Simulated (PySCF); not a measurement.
Geometry:
```
atom   x (Å)   y (Å)   z (Å)
 Hf1  -1.522   0.017  -1.533
  N2  -1.345   0.010   0.835
  C3  -1.409   0.001   1.985
  C4  -1.502  -0.012   3.428
  H5  -2.560  -0.062   3.723
  H6  -1.057   0.904   3.842
  H7  -0.978  -0.891   3.829
 Cl8  -1.243   0.029  -3.883
  N9   0.846   0.019  -1.338
 C10   1.997   0.006  -1.385
 C11   3.441  -0.009  -1.456
 H12   3.754   0.026  -2.509
 H13   3.829  -0.929  -0.996
 H14   3.851   0.865  -0.930
Cl15  -3.873  -0.010  -1.268
Cl16  -1.141   2.364  -1.134
Cl17  -1.117  -2.330  -1.148
```

Geometry: PBE0-D3(BJ)/def2-SVP; GIAO shifts from PySCF 2.14, gas phase, scalar relativity only through the core potential, averaged over equivalent atoms.

At PBE0/pcSseg-1 (def2-TZVP on Hf) (268 basis functions, 2 min wall time on 1 thread of an Arm Neoverse V1, shared host):
```json
{"atoms": "N2/N9", "δ (ppm)": "257.8"}
{"atoms": "C3/C10", "δ (ppm)": "127.8"}
{"atoms": "C4/C11", "δ (ppm)": "1.6"}
{"atoms": "H5/H6/H7/H12/H13/H14", "δ (ppm)": "2.17"}
{"atoms": "Cl8/Cl15", "δ (ppm)": "466.6"}
{"atoms": "Cl16/Cl17", "δ (ppm)": "352.0"}
```

References, each an isolated molecule treated in the same way: ¹⁵N (σref 265.67) against NH3; ¹³C (σref 184.41) and ¹H (σref 31.27) against TMS; HCl for ³⁵Cl (σref 943.27).

Question: Estimate the result of repeating the calculation with B3LYP/pcSseg-1 (def2-TZVP on Hf).

Answer: 
| atoms | δ at B3LYP/pcSseg-1 (def2-TZVP on Hf) | change |
| --- | --- | --- |
| N2/N9 | 260.5 | +2.7 |
| C3/C10 | 126.5 | -1.3 |
| C4/C11 | 1.0 | -0.6 |
| H5/H6/H7/H12/H13/H14 | 2.16 | -0.01 |
| Cl8/Cl15 | 479.2 | +12.6 |
| Cl16/Cl17 | 362.1 | +10.1 |

δ = σ(ref) − σ, references computed at the same level: NH3 for ¹⁵N (σ = 263.54 ppm); ¹³C (σ = 179.24 ppm), ¹H (σ = 31.38 ppm) against TMS; ³⁵Cl (σ = 930.46 ppm) vs HCl.

The largest change is at Cl8/Cl15 (chlorine bonded to Hf). Cost: 268 basis functions, 83 s wall time on 1 thread of an Arm Neoverse V1, shared host.

Hf is described by an effective core potential, so it has no shielding of its own here; spin–orbit effects on the atoms bonded to it, which can be large, are absent, and the values of these neighbours are rough. Experimental scales use liquid or dissolved standards, which lie at an offset from isolated NH3 (liquid NH3: subtract about 20 ppm). Unscaled 15N shifts of sp2 nitrogen come out 20 to 40 ppm too high even then.
